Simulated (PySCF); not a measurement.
Isomers of C7H13OPS, mass 176.042 u with the commonest isotopes. The calculation used PBE0/pcSseg-1 in PySCF (dipole) on a GFN2-xTB geometry, gas phase. One conformer each, none proved a minimum here; rigid rotors.

Question: Order these by rotational constant B, smallest first.
A. `[CH3:1][CH2:2][P:3]1(=[S:4])[CH2:5][CH2:6][C:7](=[O:8])[CH2:9][CH2:10]1` with C1–C2–P3–S4 -57°, C2–P3–C5–C6 166°, P3–C5–C6–C7 -63°, C5–C6–C7–O8 -114°, C6–C7–C9–C10 -65°
B. `[CH3:1]/[CH:2]=[CH:3]/[P:4]1(=[O:5])[CH2:6][CH2:7][S:8][CH2:9][CH2:10]1` with C2–C3–P4–O5 0°, C3–P4–C6–C7 172°, P4–C6–C7–S8 -70°, C6–C7–S8–C9 67°, C7–S8–C9–C10 -67°
C. `[CH3:1][O:2][C:3]1=[CH:4][P:5]([CH2:6][S:7][CH3:8])[CH2:9][CH2:10]1` with C1–O2–C3–C4 2°, C4–P5–C6–S7 -164°, P5–C6–S7–C8 -54°, C3–C4–P5–C6 -110°, C4–P5–C9–C10 15°, P5–C9–C10–C3 -16°, O2–C3–C10–C9 -171°
D. `[CH3:1][O:2][CH2:3][P@H:4](=[S:5])[C:6]1=[CH:7][CH2:8][CH2:9][CH2:10]1` with C1–O2–C3–P4 66°, O2–C3–P4–S5 -101°, C3–P4–C6–C7 117°, C6–C7–C8–C9 12°, C7–C8–C9–C10 -19°, C8–C9–C10–C6 20°, P4–C6–C10–C9 168°
E. `[OH:1][CH2:2][CH2:3][CH2:4][P@@:5]1(=[S:6])[CH:7]=[CH:8][CH2:9][CH2:10]1` with H–O1–C2–C3 67°, O1–C2–C3–C4 52°, C2–C3–C4–P5 -66°, C3–C4–P5–S6 -38°, C4–P5–C7–C8 91°, C7–C8–C9–C10 17°, C8–C9–C10–P5 -24°, C4–P5–C10–C9 -91°

Answer: C (459.6 MHz), B (523.4 MHz), D (595.1 MHz), A (674.1 MHz), E (814.7 MHz).

Question: Order these by dipole moment, smallest first.
A. `[CH3:1][O:2][C:3]1=[CH:4][P:5]([CH2:6][S:7][CH3:8])[CH2:9][CH2:10]1` with C1–O2–C3–C4 2°, C4–P5–C6–S7 -164°, P5–C6–S7–C8 -54°, C3–C4–P5–C6 -110°, C4–P5–C9–C10 15°, P5–C9–C10–C3 -16°, O2–C3–C10–C9 -171°
B. `[CH3:1][S:2][CH2:3][P:4]1[CH2:5][CH2:6][C:7](=[O:8])[CH2:9][CH2:10]1` with C1–S2–C3–P4 64°, S2–C3–P4–C5 158°, C3–P4–C5–C6 -93°, P4–C5–C6–C7 49°, C5–C6–C7–O8 110°, C6–C7–C9–C10 20°
C. `[CH3:1][O:2][CH2:3][P@H:4](=[S:5])[C:6]1=[CH:7][CH2:8][CH2:9][CH2:10]1` with C1–O2–C3–P4 66°, O2–C3–P4–S5 -101°, C3–P4–C6–C7 117°, C6–C7–C8–C9 12°, C7–C8–C9–C10 -19°, C8–C9–C10–C6 20°, P4–C6–C10–C9 168°
D. `[CH3:1]/[CH:2]=[CH:3]/[P:4]1(=[O:5])[CH2:6][CH2:7][S:8][CH2:9][CH2:10]1` with C2–C3–P4–O5 0°, C3–P4–C6–C7 172°, P4–C6–C7–S8 -70°, C6–C7–S8–C9 67°, C7–S8–C9–C10 -67°
E. `[OH:1][CH2:2][CH2:3][CH2:4][P@@:5]1(=[S:6])[CH:7]=[CH:8][CH2:9][CH2:10]1` with H–O1–C2–C3 67°, O1–C2–C3–C4 52°, C2–C3–C4–P5 -66°, C3–C4–P5–S6 -38°, C4–P5–C7–C8 91°, C7–C8–C9–C10 17°, C8–C9–C10–P5 -24°, C4–P5–C10–C9 -91°

Answer: A (2.67 D), B (3.02 D), D (3.37 D), C (3.66 D), E (4.43 D).

Question: Order these by rotational constant A, largest first.
A. `[CH3:1][S:2][CH2:3][P:4]1[CH2:5][CH2:6][C:7](=[O:8])[CH2:9][CH2:10]1` with C1–S2–C3–P4 64°, S2–C3–P4–C5 158°, C3–P4–C5–C6 -93°, P4–C5–C6–C7 49°, C5–C6–C7–O8 110°, C6–C7–C9–C10 20°
B. `[CH3:1][CH2:2][P:3]1(=[S:4])[CH2:5][CH2:6][C:7](=[O:8])[CH2:9][CH2:10]1` with C1–C2–P3–S4 -57°, C2–P3–C5–C6 166°, P3–C5–C6–C7 -63°, C5–C6–C7–O8 -114°, C6–C7–C9–C10 -65°
C. `[CH3:1]/[CH:2]=[CH:3]/[P:4]1(=[O:5])[CH2:6][CH2:7][S:8][CH2:9][CH2:10]1` with C2–C3–P4–O5 0°, C3–P4–C6–C7 172°, P4–C6–C7–S8 -70°, C6–C7–S8–C9 67°, C7–S8–C9–C10 -67°
D. `[OH:1][CH2:2][CH2:3][CH2:4][P@@:5]1(=[S:6])[CH:7]=[CH:8][CH2:9][CH2:10]1` with H–O1–C2–C3 67°, O1–C2–C3–C4 52°, C2–C3–C4–P5 -66°, C3–C4–P5–S6 -38°, C4–P5–C7–C8 91°, C7–C8–C9–C10 17°, C8–C9–C10–P5 -24°, C4–P5–C10–C9 -91°
E. `[CH3:1][O:2][CH2:3][P@H:4](=[S:5])[C:6]1=[CH:7][CH2:8][CH2:9][CH2:10]1` with C1–O2–C3–P4 66°, O2–C3–P4–S5 -101°, C3–P4–C6–C7 117°, C6–C7–C8–C9 12°, C7–C8–C9–C10 -19°, C8–C9–C10–C6 20°, P4–C6–C10–C9 168°

Answer: C (2393 MHz), A (1696 MHz), B (1655 MHz), E (1610 MHz), D (1425 MHz).

```csv
SMILES,point group,Ia (u·Å²),Ib (u·Å²),Ic (u·Å²),κ,μa (D),μb (D),μc (D)
C/C=C/P1(=O)CCSCC1,Cs,211.18,965.53,1007.54,-0.98,2.10,0.00,2.63
CCP1(=S)CCC(=O)CC1,C1,305.37,749.74,808.38,-0.91,1.53,2.87,1.21
COC1=CP(CSC)CC1,C1,210.62,1099.62,1223.52,-0.95,2.42,0.64,0.93
CSCP1CCC(=O)CC1,C1,297.91,761.52,867.39,-0.85,0.57,2.71,1.20
OCCC[P@@]1(=S)C=CCC1,C1,354.56,620.34,712.48,-0.71,0.99,3.82,2.01
COC[P@H](=S)C1=CCCC1,C1,313.96,849.22,1095.19,-0.77,2.22,2.90,0.14
```

Run times: 6 timed runs behind this (PBE0/pcSseg-1 NMR shielding; inputs of 23 atoms) needed 66 s to 3.1 min of wall time each (median 76 s), on one thread of Arm Neoverse V1 (where recorded). Some hosts were shared, so the times are rough.
